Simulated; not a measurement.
**Abstraction of Cl: GeH(CH3)Cl2 + MgCl → GeH(CH3)Cl + MgCl2**

Species: GeH(CH3)Cl2, singlet; MgCl, doublet; GeH(CH3)Cl, doublet; MgCl2 `[Cl][Mg][Cl]`, singlet. A radical takes Cl: the energy is the difference in strength between the Ge–Cl bond broken and the Mg–Cl bond made.

Shapes, held fixed at every level: PBE0-D4/def2-TZVP. Programs: an electronic-structure code. The zero-point and thermal change to 298 K, harmonic and unscaled (PBE0-D4/def2-TZVP), is -2.3 kJ/mol.

```tsv
level	kind	ΔH(298 K) (kJ/mol)	less CCSD(T)/def2-TZVPP	core time (sum over the molecules)
HF/def2-TZVPP	Hartree–Fock	-41.1	-6.7	–
PBE-D4/def2-TZVPP	GGA	-37.1	-2.7	21 s
r2SCAN-D4/def2-TZVPP	meta-GGA	-44.9	-10.5	46 s
r2SCAN0-D4/def2-TZVPP	global hybrid	-43.6	-9.2	52 s
wB97M-V/def2-TZVPP	range-separated hybrid	-51.6	-17.2	96 s
MP2/def2-TZVPP	perturbation theory	-26.3	+8.1	–
CCSD(T)/def2-SVP	coupled cluster or CI	-48.2	-13.8	40 s
CCSD(T)/def2-TZVPP	coupled cluster or CI	-34.4	0.0	17 min
```

The highest level, CCSD(T)/def2-TZVPP, gives ΔH(298 K) = -34.4 kJ/mol; the levels span -51.6 to -26.3. The column of differences is taken from that level and isn't an error. No measured value is set beside it here. Open shells run unrestricted unless RO is named. Relativity is left out for Ge unless named. Correlated rows may include outer-core shells of Ge, Mg, which these sets cover unevenly. Core time is wall time times threads, on shared x86 and Arm servers, and rough.

Cost: 28 timed runs behind this (inputs of 2 to 8 atoms) needed 0.35 s to 2.4 min of wall time each (median 2.2 s), on 2 to 4 threads of AMD EPYC 9R45 (where recorded). For example: PBE-D4/def2-TZVPP single point (4 runs), 0.55 to 2.4 s each; PBE0-D4/def2-TZVP vibrational analysis (4 runs), 5.5 to 66 s each. The times give a sense of scale, and aren't a controlled comparison. Some hosts were shared with other jobs. The program was a development build.
